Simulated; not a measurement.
Born–Oppenheimer molecular dynamics of Cl2F2GaH3 (8 atoms, charge 0, multiplicity 1). It starts at the highest image of a converged band. Of that band: The profile has 2 maxima (images 1, 5) with wells between them (image 4): this band takes more than one step, which may be the mechanism or a detour left from its start path. A vibrational analysis at the climbing image gives one clearly imaginary mode, 664i cm⁻¹: a first-order saddle point.

Method: RKS PBE/def2-SVP.

- ensemble: NVE (velocity Verlet)
- time step: 0.5 fs
- steps asked: 200
- starting velocities drawn for: 100 K
- seed: 4283

Frames 1 fs apart, positions in Å, forces in eV/Å.

Velocities at 60 fs (Å/ps):

```
Ga -1.88 0.35 1.98
H -1.89 12.26 4.78
Cl 0.21 -1.40 -1.57
Cl 1.09 -0.74 0.03
H -9.17 -12.64 6.82
F 6.29 -1.04 -3.12
H -5.88 -6.15 -1.67
F -0.93 4.09 -1.79
```

```xyz
8
Properties=species:S:1:pos:R:3:forces:R:3 time_fs=60 energy_less_start_eV=-0.060 T=177
Ga -0.184 -0.908 0.412 -0.11 0.08 0.81
H -1.165 0.399 0.437 0.22 0.07 -0.12
Cl -1.158 -2.462 -0.707 0.17 -0.19 -0.06
Cl 0.875 -1.117 2.328 -0.22 -0.09 -0.56
H 0.991 0.823 -0.815 0.01 0.23 -0.25
F 1.312 -0.134 -0.769 0.02 -0.22 0.07
H -0.525 1.363 -0.235 -0.21 0.04 0.12
F 0.136 1.909 -0.744 0.12 0.08 -0.01
8
Properties=species:S:1:pos:R:3:forces:R:3 time_fs=61 energy_less_start_eV=-0.056 T=172
Ga -0.186 -0.908 0.414 -0.12 0.10 0.77
H -1.166 0.411 0.441 0.26 -0.01 -0.14
Cl -1.158 -2.464 -0.709 0.18 -0.15 -0.03
Cl 0.876 -1.117 2.328 -0.23 -0.09 -0.56
H 0.982 0.812 -0.809 0.03 0.41 -0.30
F 1.318 -0.135 -0.773 -0.03 -0.34 0.13
H -0.532 1.357 -0.236 -0.04 0.21 0.00
F 0.135 1.914 -0.746 -0.05 -0.14 0.12
8
Properties=species:S:1:pos:R:3:forces:R:3 time_fs=62 energy_less_start_eV=-0.050 T=165
Ga -0.188 -0.907 0.416 -0.12 0.12 0.73
H -1.164 0.424 0.444 0.29 -0.07 -0.14
Cl -1.158 -2.465 -0.711 0.19 -0.10 0.00
Cl 0.877 -1.118 2.328 -0.24 -0.08 -0.56
H 0.973 0.804 -0.807 0.07 0.49 -0.33
F 1.325 -0.136 -0.776 -0.11 -0.36 0.17
H -0.539 1.354 -0.238 0.09 0.33 -0.09
F 0.134 1.918 -0.748 -0.18 -0.32 0.23
8
Properties=species:S:1:pos:R:3:forces:R:3 time_fs=63 energy_less_start_eV=-0.046 T=160
Ga -0.190 -0.907 0.418 -0.09 0.14 0.67
H -1.160 0.435 0.446 0.29 -0.13 -0.15
Cl -1.157 -2.467 -0.712 0.20 -0.06 0.02
Cl 0.878 -1.119 2.328 -0.25 -0.08 -0.56
H 0.965 0.802 -0.807 0.14 0.43 -0.35
F 1.331 -0.137 -0.779 -0.23 -0.25 0.21
H -0.545 1.353 -0.240 0.18 0.40 -0.13
F 0.133 1.921 -0.749 -0.24 -0.44 0.28
8
Properties=species:S:1:pos:R:3:forces:R:3 time_fs=64 energy_less_start_eV=-0.046 T=159
Ga -0.192 -0.907 0.420 -0.06 0.15 0.61
H -1.153 0.446 0.446 0.28 -0.17 -0.14
Cl -1.157 -2.468 -0.714 0.21 -0.02 0.05
Cl 0.879 -1.120 2.327 -0.25 -0.08 -0.55
H 0.959 0.803 -0.811 0.23 0.26 -0.34
F 1.337 -0.139 -0.781 -0.39 -0.05 0.24
H -0.550 1.356 -0.243 0.21 0.40 -0.13
F 0.132 1.925 -0.751 -0.23 -0.49 0.27
8
Properties=species:S:1:pos:R:3:forces:R:3 time_fs=65 energy_less_start_eV=-0.048 T=162
Ga -0.194 -0.906 0.423 -0.02 0.15 0.54
H -1.143 0.455 0.445 0.24 -0.21 -0.12
Cl -1.157 -2.470 -0.715 0.22 0.01 0.08
Cl 0.880 -1.121 2.327 -0.25 -0.08 -0.53
H 0.954 0.806 -0.818 0.33 0.04 -0.32
F 1.343 -0.141 -0.784 -0.54 0.19 0.25
H -0.552 1.363 -0.247 0.19 0.36 -0.09
F 0.130 1.929 -0.752 -0.16 -0.46 0.20
8
Properties=species:S:1:pos:R:3:forces:R:3 time_fs=66 energy_less_start_eV=-0.050 T=165
Ga -0.196 -0.906 0.425 0.02 0.15 0.47
H -1.131 0.462 0.442 0.20 -0.23 -0.10
Cl -1.156 -2.471 -0.717 0.23 0.04 0.10
Cl 0.880 -1.121 2.326 -0.25 -0.09 -0.52
H 0.953 0.810 -0.828 0.40 -0.18 -0.27
F 1.348 -0.142 -0.787 -0.67 0.41 0.25
H -0.553 1.373 -0.253 0.12 0.26 -0.02
F 0.129 1.932 -0.753 -0.04 -0.37 0.09
8
Properties=species:S:1:pos:R:3:forces:R:3 time_fs=67 energy_less_start_eV=-0.053 T=169
Ga -0.197 -0.905 0.428 0.05 0.14 0.41
H -1.116 0.467 0.439 0.13 -0.25 -0.07
Cl -1.156 -2.473 -0.718 0.24 0.07 0.12
Cl 0.881 -1.122 2.325 -0.24 -0.09 -0.49
H 0.955 0.813 -0.841 0.45 -0.35 -0.21
F 1.354 -0.143 -0.789 -0.76 0.57 0.23
H -0.553 1.386 -0.258 0.02 0.14 0.07
F 0.128 1.935 -0.755 0.11 -0.23 -0.04
8
Properties=species:S:1:pos:R:3:forces:R:3 time_fs=68 energy_less_start_eV=-0.057 T=173
Ga -0.199 -0.905 0.430 0.07 0.11 0.35
H -1.101 0.469 0.435 0.06 -0.25 -0.03
Cl -1.155 -2.474 -0.720 0.25 0.09 0.14
Cl 0.881 -1.123 2.324 -0.23 -0.10 -0.47
H 0.962 0.812 -0.856 0.44 -0.45 -0.15
F 1.359 -0.144 -0.791 -0.79 0.65 0.19
H -0.552 1.400 -0.263 -0.08 0.02 0.15
F 0.127 1.938 -0.756 0.27 -0.08 -0.18
8
Properties=species:S:1:pos:R:3:forces:R:3 time_fs=69 energy_less_start_eV=-0.061 T=179
Ga -0.201 -0.904 0.433 0.09 0.06 0.31
H -1.085 0.469 0.430 -0.02 -0.22 0.00
Cl -1.154 -2.476 -0.721 0.26 0.11 0.16
Cl 0.882 -1.124 2.323 -0.22 -0.11 -0.45
H 0.972 0.807 -0.872 0.39 -0.44 -0.08
F 1.363 -0.145 -0.794 -0.75 0.63 0.16
H -0.552 1.415 -0.266 -0.14 -0.08 0.21
F 0.125 1.940 -0.757 0.39 0.06 -0.30
8
Properties=species:S:1:pos:R:3:forces:R:3 time_fs=70 energy_less_start_eV=-0.067 T=186
Ga -0.203 -0.904 0.436 0.10 -0.01 0.27
H -1.069 0.467 0.426 -0.11 -0.18 0.03
Cl -1.153 -2.477 -0.723 0.28 0.13 0.18
Cl 0.882 -1.125 2.321 -0.20 -0.12 -0.42
H 0.987 0.798 -0.889 0.28 -0.32 -0.03
F 1.367 -0.145 -0.796 -0.65 0.48 0.12
H -0.554 1.429 -0.267 -0.15 -0.13 0.22
F 0.124 1.943 -0.758 0.44 0.15 -0.37
8
Properties=species:S:1:pos:R:3:forces:R:3 time_fs=71 energy_less_start_eV=-0.069 T=189
Ga -0.205 -0.903 0.439 0.11 -0.10 0.23
H -1.055 0.463 0.422 -0.19 -0.11 0.05
Cl -1.153 -2.478 -0.724 0.29 0.15 0.20
Cl 0.883 -1.126 2.320 -0.18 -0.13 -0.40
H 1.004 0.785 -0.906 0.13 -0.08 0.00
F 1.371 -0.145 -0.798 -0.49 0.20 0.11
H -0.557 1.441 -0.267 -0.09 -0.13 0.18
F 0.124 1.946 -0.760 0.42 0.19 -0.37
```

Of the whole run (100 fs, mean temperature of the second half 153 K): The conserved energy stayed within 0.027 meV per atom of its start (net change 0.0084 meV per atom), so the integration is sound. The kinetic energy rose, since the run started high on the potential surface and went downhill. It ends in pieces (Cl2GaH + FH + FH), so much of that is their flight and rotation, not heat. A run of 0.1 ps of so small a system gives no equilibrium averages. The orbitals stay closed-shell, which can raise the energy where a bond breaks towards radicals; this wasn't checked here.

Run time: 6.3 min on 2 threads of Intel(R) Xeon(R) Platinum 8375C CPU @ 2.90GHz (Ice Lake), with other jobs on the host, peak memory 0.18 GiB.
